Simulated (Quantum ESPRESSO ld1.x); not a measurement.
Fr3+, 84 electrons, occupied as [Hg] 6p3 7p1 (not the ground configuration). Calculated with ld1.x of Quantum ESPRESSO 7.5: Dirac Kohn-Sham, PW91, spin-unpolarised, spherical densities, point nucleus; open shells fill j = l - 1/2 first.

Radial electron density D(r) = 4 pi r^2 rho(r):

r (bohr)  D(r) (e/bohr)
0.002075          44.25
0.002435          53.18
0.002857          63.24
0.003353          74.24
0.003935          85.89
0.004617          97.67
0.005419          108.9
0.006359          118.7
0.007462          126.2
0.008757          130.4
0.01028           131.1
0.01206           128.2
0.01415           123.1
0.01661           117.9
0.01949           115.5
0.02287           118.4
0.02684           127.9
0.0315            142.3
0.03696           156.9
0.04337           165.5
0.0509            163.3
0.05973           151.5
0.07009           137.8
0.08226           132.8
0.09576           140.3
0.1124            154.0
0.1319            158.3
0.1548            142.7
0.1816            115.0
0.2131            95.81
0.2501            97.03
0.2935            108.3
0.3444            108.5
0.4042            89.49
0.4743            62.56
0.5566            43.03
0.6532            34.72
0.7665            31.16
0.8995            26.14
1.056             19.29
1.239             13.09
1.454             8.809
1.706             5.971
2.002             3.793
2.349             2.098
2.757             1.044
3.235            0.5908
3.797            0.4489
4.455            0.3416
5.228            0.1958
6.136           0.07953
7.2             0.02234
8.449          0.003643
9.915         0.0003351

D(r) has 4 maxima, at r = 0.00972, 0.0455, 0.127, 0.320 bohr, and minima at 0.0195, 0.0810, 0.227 bohr, inside which lie 2.04, 11.00, 30.06 electrons.

Timing: the run behind this took 0.92 s of wall time on one thread (processor not recorded).
